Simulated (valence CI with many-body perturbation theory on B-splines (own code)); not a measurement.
## Cn71+: calculated level list

Level of theory: valence CI with perturbative core correlation (CI+MBPT): five valence electrons over a frozen Dirac-Fock core [Kr], radial functions for each j: 7 s, 7 p, 8 d, 6 f, 4 g, 1 h, with the one-electron correlation potential Σ1 (screened to all orders), the two-electron term Σ2, the three-electron term Σ3, Breit, model QED; selected single and double excitations, second order for the rest, scaled by the run's own slope (own B-spline code, finite nucleus).

No measured spectrum was set against this ion. As an estimate, large intervals hold to a few tenths of a per cent, small ones and those within an open d or f shell to about a per cent. Excitations out of the core, of the other parity, are not computed and may begin above about 254 eV (a cautious bound); beyond it only levels of the ground parity were kept, without lifetimes. The start configuration was taken from a lighter ion of the sequence.

Levels 1 to 36 of 36, with energies above the lowest level, (4d3/2^4 4d5/2) J=5/2. "Leading %" is the weight of the configuration and term that name the level; weights of strongly mixed levels are sums over their largest components and can fall short. In the jj column 3d3/2^4 stands for four electrons in 3d with j = 3/2. Lifetimes count E1, E2, E3, M1 and M2 decay at the calculated energies, and are blank where another channel may lead or the interval is too uncertain; long ones can be off by a factor of two.

```csv
No.,Configuration,Term,J,E (eV),Leading %,g,Lifetime,Leading jj
1,4d5,2D,5/2,0.00,29,1.210,,4d3/2^4 4d5/2 (100 %)
2,4d5,6S,5/2,147.33,27,1.306,21.6 ns,4d3/2^3 4d5/2^2 (99 %)
3,4d5,4G,7/2,154.96,28,1.168,50.7 ns,4d3/2^3 4d5/2^2 (100 %)
4,4d5,2H,11/2,156.35,48,1.083,,4d3/2^3 4d5/2^2 (100 %)
5,4d5,4D,3/2,156.41,36,1.095,25.5 ns,4d3/2^3 4d5/2^2 (100 %)
6,4d5,2G,9/2,160.21,39,1.122,21.8 μs,4d3/2^3 4d5/2^2 (100 %)
7,4d5,2D,5/2,163.13,43,1.114,2.00 μs,4d3/2^3 4d5/2^2 (99 %)
8,4d5,2F,7/2,165.74,39,1.048,1.28 μs,4d3/2^3 4d5/2^2 (100 %)
9,4d5,2S,1/2,166.97,38,1.665,7.09 μs,4d3/2^3 4d5/2^2 (99 %)
10,4d5,2D,3/2,179.59,68,0.813,508 ns,4d3/2^3 4d5/2^2 (99 %)
11,4d5,6S,5/2,301.29,41,1.347,,4d3/2^2 4d5/2^3 (99 %)
12,4d5,4D,7/2,307.87,52,1.205,,4d3/2^2 4d5/2^3 (100 %)
13,4d5,4G,11/2,308.52,52,1.092,,4d3/2^2 4d5/2^3 (100 %)
14,4d5,4G,9/2,309.68,66,1.139,,4d3/2^2 4d5/2^3 (100 %)
15,4d5,2I,13/2,312.46,100,1.064,,4d3/2^2 4d5/2^3 (100 %)
16,4d5,4D,1/2,312.99,80,0.392,,4d3/2^2 4d5/2^3 (100 %)
17,4d5,4P,3/2,314.25,54,1.151,,4d3/2^2 4d5/2^3 (100 %)
18,4d5,2F,5/2,314.70,42,1.017,,4d3/2^2 4d5/2^3 (100 %)
19,4d5,2H,9/2,318.79,53,1.097,,4d3/2^2 4d5/2^3 (100 %)
20,4d5,2G,7/2,320.31,61,0.979,,4d3/2^2 4d5/2^3 (100 %)
21,4d5,2D,3/2,321.35,80,0.865,,4d3/2^2 4d5/2^3 (99 %)
22,4d5,4F,5/2,321.50,66,1.049,,4d3/2^2 4d5/2^3 (100 %)
23,4d5,4P,1/2,326.03,52,1.727,,4d3/2^2 4d5/2^3 (98 %)
24,4d5,2G,7/2,326.47,50,1.022,,4d3/2^2 4d5/2^3 (99 %)
25,4d5,2G,9/2,332.49,82,1.100,,4d3/2^2 4d5/2^3 (100 %)
26,4d5,2P,3/2,342.29,74,1.174,,4d3/2^2 4d5/2^3 (99 %)
27,4d5,2D,5/2,345.94,83,1.172,,4d3/2^2 4d5/2^3 (99 %)
28,4d5,4P,5/2,463.69,31,1.271,,4d3/2 4d5/2^4 (99 %)
29,4d5,2F,7/2,470.69,28,1.174,,4d3/2 4d5/2^4 (100 %)
30,4d5,2H,11/2,472.10,52,1.074,,4d3/2 4d5/2^4 (100 %)
31,4d5,4D,3/2,472.38,34,1.042,,4d3/2 4d5/2^4 (100 %)
32,4d5,2G,9/2,476.32,45,1.116,,4d3/2 4d5/2^4 (100 %)
33,4d5,2D,5/2,479.45,52,1.107,,4d3/2 4d5/2^4 (99 %)
34,4d5,2G,7/2,481.81,45,1.030,,4d3/2 4d5/2^4 (100 %)
35,4d5,2S,1/2,484.91,40,1.504,,4d3/2 4d5/2^4 (99 %)
36,4d5,2D,3/2,497.05,72,0.836,,4d3/2 4d5/2^4 (99 %)
```

The ionisation energy to 4d4 3P_0 of the next ion comes out as 5328.6 eV. All 36 levels together are meant to be complete up to 254.46 eV.

Timing: the calculation behind this took 2.8 min (wall time) on one thread of Intel Xeon at 2.3 GHz. The host was shared with other jobs.
